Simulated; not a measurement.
PBE against PBE0 for C2H10OSi2 (SMILES COC[SiH2][SiH3]), multiplicity 1. Each level is taken at its own relaxed geometries (where no basis is named, def2-TZVP; DFT functionals carry a dispersion term only where D3 is named).

The structure compared is the lowest at PBE0 among those that both levels reach and that pass the checks made (modes over 15 cm⁻¹, clear bonding, no singlet with degenerate open orbitals and, where defined, T1 under 0.022 for singlets or 0.03 for open shells and <S²> within 0.1 of the pure value). Its geometry at PBE0:

```xyz
15

C      2.4824    -0.3672    -0.4401
O      1.2101     0.1943    -0.2568
C      0.5184    -0.3712     0.8310
Si    -1.1687     0.4783     0.9886
Si    -2.3139     0.4308    -1.0529
H      3.1186    -0.2121     0.4421
H      2.4186    -1.4463    -0.6367
H      2.9392     0.1249    -1.2993
H      1.0881    -0.2519     1.7667
H      0.3740    -1.4544     0.6873
H     -0.9914     1.8838     1.4467
H     -1.9469    -0.2526     2.0296
H     -2.3660    -0.9620    -1.5772
H     -1.6509     1.2966    -2.0626
H     -3.7116     0.9092    -0.8663
```
Charge 0, spin multiplicity 1.

At PBE another end (C[C@@H](O)[SiH2][SiH3]; C1) lies 8.9 kcal/mol lower; it is left out because the other level gives no like end that passes the checks.

```
quantity                                 PBE   PBE0  PBE − PBE0
-------------------------------------  -----  -----  ----------
mean C–H bond (Å)                      1.106  1.098      +0.008
mean C–Si bond (Å)                     1.907  1.895      +0.012
mean O–C bond (Å)                      1.422  1.405      +0.017
mean Si–H bond (Å)                     1.498  1.489      +0.009
mean Si–Si bond (Å)                    2.349  2.341      +0.008
highest mode (cm⁻¹)                     3051   3136         -85
harmonic zero-point energy (kcal/mol)  67.63  69.98       -2.35
```

From some starts the two end differently, for example:
- positions of O2 and C3 exchanged: PBE gives C[C@@H](O)[SiH2][SiH3] (C1 minimum); PBE0 gives lost C–O, C–H, C–H; formed C–C, O–H, O–H (bonds: 1 C–C, 3 C–H, 1 C–O, 1 C–Si, 2 H–O, 5 H–Si, 1 Si–Si) (C1 minimum, +70.2 kcal/mol above the structure compared).

The ab initio and DFT runs are restricted. Only some starts were tried; other isomers or loose complexes may lie lower. Modes are matched by rank, not by symmetry. 

PBE0 is itself an approximate functional, so these are differences between two approximations. Differences are taken before rounding.
Bonds are judged by distance (1.2 times the sum of covalent radii, 1.32 for bridging hydrogen, 1.5 where pieces are held stiffly; atoms across a flat four-ring of two O, N, S or halogen bridges, and doubly bridged s-block atoms, are not joined).
